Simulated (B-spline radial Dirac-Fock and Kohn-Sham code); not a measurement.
**No²⁺: photoemission with Ag Lα (2984.4 eV) photons**

System: nobelium as No²⁺ in the configuration [Rn] 5f14.

Model: independent-particle photoionisation in a Dirac-Hartree-Slater potential with a Latter tail, all multipoles, thresholds from Dirac-Fock ΔSCF. Program: a radial B-spline solver. The asymmetry parameter β is from the dipole term alone. Kinetic energies are from the vacuum level.

The last column is dσ/dΩ = σ/(4π) · [1 − (β/2) P₂(cos θ)] at θ = 0° from the beam of unpolarised light.

| subshell | electrons | binding (eV) | kinetic (eV) | σ (kb) | β | dσ/dΩ (kb/sr) |
| --- | --- | --- | --- | --- | --- | --- |
| 4s | 2 | 2123.0 | 861.4 | 11.7 | 1.27 | 0.338 |
| 4p1/2 | 2 | 1914.9 | 1069.5 | 11.5 | 1.08 | 0.420 |
| 4p3/2 | 4 | 1493.4 | 1491.0 | 49.2 | 1.16 | 1.65 |
| 4d3/2 | 4 | 1168.6 | 1815.8 | 67.1 | 1.00 | 2.66 |
| 4d5/2 | 6 | 1094.6 | 1889.8 | 96.0 | 1.25 | 2.87 |
| 4f5/2 | 6 | 665.5 | 2318.9 | 71.7 | 1.06 | 2.68 |
| 4f7/2 | 8 | 645.2 | 2339.2 | 89.1 | 1.06 | 3.35 |
| 5s | 2 | 513.8 | 2470.6 | 4.22 | 1.46 | 0.0909 |
| 5p1/2 | 2 | 425.6 | 2558.8 | 4.25 | 1.52 | 0.0805 |
| 5p3/2 | 4 | 316.9 | 2667.5 | 14.0 | 1.42 | 0.324 |
| 5d3/2 | 4 | 187.0 | 2797.4 | 14.7 | 1.25 | 0.438 |
| 5d5/2 | 6 | 170.8 | 2813.6 | 20.4 | 1.41 | 0.476 |
| 5f5/2 | 6 | 26.14 | 2958.3 | 8.09 | 1.14 | 0.278 |
| 5f7/2 | 8 | 23.88 | 2960.5 | 9.76 | 1.12 | 0.342 |
| 6s | 2 | 88.08 | 2896.3 | 0.886 | 1.49 | 0.0180 |
| 6p1/2 | 2 | 59.55 | 2924.8 | 0.766 | 1.58 | 0.0128 |
| 6p3/2 | 4 | 41.97 | 2942.4 | 2.04 | 1.46 | 0.0438 |

Branching ratios of the spin-orbit partners (statistical value in brackets): 4p 4.28 (2.00), 4d 1.43 (1.50), 4f 1.24 (1.33), 5p 3.29 (2.00), 5d 1.39 (1.50), 5f 1.21 (1.33), 6p 2.66 (2.00).

Values without a named source are computed, but for edge energies of neutral atoms, which are taken from tables.
